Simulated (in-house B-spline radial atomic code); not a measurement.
Ionising the nobelium ion No⁸⁺ with different functionals

Computed with a B-spline radial code for spherical atoms: scalar-relativistic (spin-free X2C) Hamiltonian, Fermi nucleus of rms radius 5.89892 fm, spin-polarised at highest spin, spherical fractional occupations for the functionals, and exact exchange of hybrids averaged over the configuration. The ionisation energy is the difference of two self-consistent energies, [Rn] 5f8 → [Rn] 5f7, without Breit or QED terms; ε is the level of the shell that loses the electron (its least bound occupied spin orbital). There is no spin-orbit coupling in this Hamiltonian.

| method | rung | ΔSCF (eV) | -ε(5f) (eV) |
| --- | --- | --- | --- |
| PBE0 | global hybrid | 141.96 | 134.43 |
| B3LYP | global hybrid | 142.02 | 133.82 |
| TPSSh | global hybrid | 141.90 | 132.41 |
| BHandHLYP | global hybrid | 141.22 | 137.01 |
| r2SCAN0 | global hybrid | 141.27 | 133.84 |
| B97-1 | global hybrid | 142.10 | 134.03 |
| HSE06 | range-separated hybrid | ? | ? |
| wB97X | range-separated hybrid | 141.86 | 136.79 |
| CAM-B3LYP | range-separated hybrid | ? | ? |
| LC-wPBE | range-separated hybrid | 142.19 | 136.96 |

(1) What does CAM-B3LYP give?

(2) What does HSE06 give?

(3) Among the functionals, which spreads more, the ΔSCF values or the orbital energies?

(4) How do they compare with the NIST value?

Results:

(1) ΔSCF 141.93 eV, and -ε(5f) = 135.78 eV.

(2) ΔSCF 141.86 eV, and -ε(5f) = 133.92 eV.

(3) The orbital energies: ΔSCF values span about 0.97 eV and the orbital energies 4.60 eV; here energy differences depend much less on the functional than eigenvalues do.

(4) NIST lists 140 eV ± 2.2 (tabulated theory, ground level to ground level). Errors run from +1.22 to +2.19 eV; all lie within about twice that uncertainty, so the table can't rank the methods.

Time and hardware: 10 timed runs behind this needed 0.4 to 2 s of wall time each (median 0.55 s), on one thread (processor not recorded).
